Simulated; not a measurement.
Reaction (formal exchange of groups at the In–C bond): `C[CH](C)[InH2]` + `CCSC=O` → `O=[CH][InH2]` + `CCSC(C)C`

Isolated molecules relaxed with PBE0-D4/def2-TZVP; ΔE leaves out vibrations. CCSD(T)/CBS adds triple-zeta CCSD(T) − MP2 to the extrapolated MP2 energy (def2 sets, frozen cores). DFT in def2-TZVPP. HSE06 is defined as in plane-wave codes. Elements past krypton have def2 core potentials. For In outer-core shells are correlated without core-valence functions, which leaves a few kJ/mol of doubt a bond. One conformer a species, not always the lowest.

Problem. Is it downhill or uphill in electronic energy at CCSD(T)/CBS, and by how much? (Estimate.)

Solution. The program gave: Uphill: ΔE = +13.3 kcal/mol.

Problem. What do these levels give: PBE-D4, PBE0-D4, HSE06-D4, BHLYP-D4, PBE-QIDH, PBE0, r2SCANh, BHLYP, MP2/def2-SVP, CCSD(T)/def2-SVP, SCS-MP2/def2-TZVPP, CCSD/def2-TZVPP? (Best estimate.)

Solution. The program gave: PBE-D4 15.3, PBE0-D4 14.1, HSE06-D4 14.2, BHLYP-D4 12.2, PBE-QIDH 14.1, PBE0 14.4, r2SCANh 15.3, BHLYP 12.2, MP2/def2-SVP 14.4, CCSD(T)/def2-SVP 12.8, SCS-MP2/def2-TZVPP 13.1, CCSD/def2-TZVPP 11.9 kcal/mol.

Largest T1 diagnostic among the species: 0.017.

From PBE to PBE0 (25 % exact exchange), in def2-TZVPP and without D4, ΔE moves by −1.2 kcal/mol. In def2-TZVPP, CCSD(T) changes the Hartree–Fock value by +3.2 kcal/mol (the triples alone add +0.9 kcal/mol) and MP2 changes it by +5.2 kcal/mol. Leaving LDA and LC-ωPBE aside and taking each functional with its dispersion term where it has one, the values, not all of them listed here, spread over 3.5 kcal/mol, from ωB97X-V to r2SCAN-D4. LDA lies +1.3 kcal/mol from PBE without D4.

Wall-clock times of runs on species here (6 to 18 atoms): PBE-D4/def2-TZVPP single point (4 runs), 1.9 to 9 s each on 2 to 4 threads, plus one NVIDIA H100 GPU for one of the runs; PBE0-D4/def2-TZVP vibrational analysis (3 runs), 59 s to 10 min each on 2 to 4 threads. They ran on various AMD EPYC and Arm Neoverse processors (where recorded). Some hosts and some GPUs were shared with other jobs. The program was a development build.
